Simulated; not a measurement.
Values are calculated unless marked as measured or tabulated.
All-electron atom: the thallium ion Tl2+ in [Xe] 4f14 5d9 6s1 6p1 (not the ground configuration). Code: a radial shooting solver on a logarithmic mesh with Libxc functionals. Model: Dirac Kohn-Sham, LDA (Slater exchange, VWN5 correlation), spin-unpolarised, spherical densities, point nucleus; open shells fill j = l - 1/2 first.

Normalised radial functions P(r) = r R(r) (large component), r in bohr:

r,5d3/2,5d5/2,6s1/2
0.002627,0.0002,0.0001,0.0632
0.003083,0.0003,0.0002,0.0686
0.003618,0.0005,0.0002,0.0738
0.004246,0.0007,0.0004,0.0784
0.004983,0.0011,0.0006,0.0822
0.005847,0.0015,0.0009,0.0847
0.006862,0.0023,0.0015,0.0852
0.008117,0.0035,0.0023,0.0830
0.009526,0.0051,0.0036,0.0774
0.01118,0.0075,0.0055,0.0678
0.01312,0.0110,0.0083,0.0535
0.01539,0.0162,0.0125,0.0340
0.01807,0.0235,0.0187,0.0093
0.0212,0.0337,0.0276,-0.0198
0.02488,0.0480,0.0402,-0.0517
0.02919,0.0673,0.0576,-0.0834
0.03426,0.0927,0.0808,-0.1107
0.0402,0.1251,0.1109,-0.1281
0.04756,0.1666,0.1502,-0.1292
0.05581,0.2119,0.1941,-0.1084
0.06549,0.2591,0.2410,-0.0642
0.07686,0.3019,0.2853,0.0006
0.09019,0.3305,0.3177,0.0759
0.1058,0.3325,0.3262,0.1443
0.1242,0.2950,0.2978,0.1837
0.1458,0.2085,0.2221,0.1737
0.1711,0.0722,0.0964,0.1050
0.2007,-0.1009,-0.0689,-0.0123
0.2375,-0.2900,-0.2559,-0.1508
0.2787,-0.4328,-0.4046,-0.2459
0.327,-0.4935,-0.4792,-0.2576
0.3837,-0.4398,-0.4455,-0.1650
0.4503,-0.2654,-0.2929,0.0120
0.5285,0.0053,-0.0409,0.2150
0.6202,0.3222,0.2651,0.3669
0.7278,0.6229,0.5653,0.4022
0.854,0.8501,0.8022,0.2931
1.002,0.9676,0.9369,0.0612
1.176,0.9686,0.9582,-0.2321
1.391,0.8664,0.8754,-0.5228
1.633,0.7077,0.7298,-0.7162
1.916,0.5278,0.5563,-0.7930
2.248,0.3583,0.3869,-0.7531
2.639,0.2195,0.2434,-0.6253
3.096,0.1197,0.1367,-0.4548
3.634,0.0570,0.0673,-0.2875
4.264,0.0231,0.0284,-0.1556
5.004,0.0078,0.0100,-0.0707
5.872,0.0021,0.0029,-0.0264
6.946,0.0004,0.0006,-0.0073
8.152,0.0001,0.0001,-0.0016
9.566,0.0000,0.0000,-0.0003
11.23,0.0000,0.0000,0.0000
13.17,0.0000,0.0000,0.0000
15.46,0.0000,0.0000,0.0000

5d3/2: eigenvalue -38.894 eV, 2 radial nodes at r = 0.183, 0.527 bohr, <r> = 1.31 bohr, 90 % of the charge inside 1.97 bohr. 5d5/2: eigenvalue -36.508 eV, 2 radial nodes at r = 0.188, 0.540 bohr, <r> = 1.35 bohr, 90 % of the charge inside 2.05 bohr. 6s1/2: eigenvalue -27.954 eV, 5 radial nodes at r = 0.0191, 0.0768, 0.198, 0.446, 1.04 bohr, <r> = 2.21 bohr, 90 % of the charge inside 3.17 bohr.

Time and hardware: the calculation behind this took 0.29 s of wall time on one thread (processor not recorded).
